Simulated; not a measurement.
Two isomers of C3H7NSi: A = `C[SiH2]C1C=N1`, B = `C=C[SiH]1CN1`.

Gas-phase electronic energies from the program, PBE0-D4/def2-TZVP geometries. CBS: MP2 limit from def2 TZ/QZ plus the TZ coupled-cluster correction, frozen cores. Functionals use def2-TZVPP. Each species was taken in one conformer, which may not be the lowest.

Task: Which isomer does CCSD(T)/CBS put lower? Give the gap. (Best estimate.)

Result: Computed: B, by 14.2 kcal/mol.

Task: Give E(B) − E(A) in kcal/mol with ωB97M-V, r2SCAN-D4, CCSD(T)/def2-TZVPP, CCSD/def2-TZVPP, PBE0-D4, HF/def2-TZVPP, B2PLYP. (Estimate.)

Result: The calculation gave: ωB97M-V -14.2, r2SCAN-D4 -14.6, CCSD(T)/def2-TZVPP -12.8, CCSD/def2-TZVPP -13.2, PBE0-D4 -14.5, HF/def2-TZVPP -13.4, B2PLYP -13.7. None reverses the order clearly.

Largest T1 diagnostic: 0.012.

From PBE to PBE0 (25 % exact exchange), in def2-TZVPP and without D4, E(B) − E(A) moves by −0.8 kcal/mol.

Wall-clock time of a run on species here: PBE0-D4/def2-TZVP vibrational analysis, 2.6 min. It ran on 4 threads (processor not recorded). Development build of the program.
